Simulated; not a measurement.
Values are calculated unless marked as measured or tabulated.
Problem. The mean radii <r> (bohr) of the occupied orbitals of an atom or ion are listed with their occupations. Code: a radial shooting solver on a logarithmic mesh with Libxc functionals. Model: Dirac Kohn-Sham, BLYP, spin-unpolarised, spherical densities, finite nucleus; Fermi nuclear charge, rms radius of each element as measured or else 0.836 A^(1/3) + 0.57 fm.

orbital  occ.      <r>
1s1/2       2  0.01052
2s1/2       2  0.04319
2p1/2       2  0.03386
2p3/2       4  0.04654
3s1/2       2   0.1139
3p1/2       2   0.1056
3p3/2       4   0.1282
3d3/2       4   0.1095
3d5/2       6   0.1158
4s1/2       2   0.2446
4p1/2       2   0.2404
4p3/2       4   0.2822
4d3/2       4   0.2741
4d5/2       6   0.2855
4f5/2       6   0.2654
4f7/2       8   0.2707
5s1/2       2   0.4877
5p1/2       2   0.4973
5p3/2       4   0.5810
5d3/2       4   0.6196
5d5/2       6   0.6454
6s1/2       2    1.001
6p1/2       2    1.067
5f5/2       6   0.7677
5f7/2       7   0.7845
6p3/2       4    1.253

Name the element and its charge. Open shells, if any, fill j = l - 1/2 first.

Solution. Z = 108, hassium, charge +9: Hs9+ in [Rn] 5f13. The 1s radius gives Z: for a bare nucleus <r> = (2 gamma + 1)/(2Z) with gamma = sqrt(1 - (Z/c)^2), 0.01033 bohr for Z = 108, and screening makes it slightly larger (0.01052 here). The occupations add up to 99, and the charge is Z minus that.

Time and hardware: the run behind this took 0.17 s on one thread (processor not recorded).
